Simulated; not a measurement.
Cartesian coordinates (Å):
SMILES: O=C1C=CO1
```xyz
7

O      2.0707    -0.2527     0.4329
C      0.9619    -0.1625     0.0698
C     -0.0866     0.7624    -0.4035
C     -0.8828    -0.3146    -0.4881
O     -0.0228    -1.3053    -0.0638
H     -0.1428     1.8187    -0.5848
H     -1.8976    -0.5460    -0.7723
```
Charge 0, multiplicity 1.

Level of theory: frozen-core CCSD(T)/cc-pVTZ // B3LYP-D3(BJ)/def2-TZVP.

```yaml
HF energy: -264.51827 Ha
MP2 correlation energy: -0.92203 Ha
```

Problem. Estimate the CCSD correlation energy, the (T) correction, the total energy and the T1 diagnostic.

Solution. 
```
Item                             Value
-----------------------  -------------
CCSD correlation energy    -0.92700 Ha
(T) correction             -0.04651 Ha
CCSD(T) total energy     -265.49178 Ha
T1 diagnostic                    0.018
```
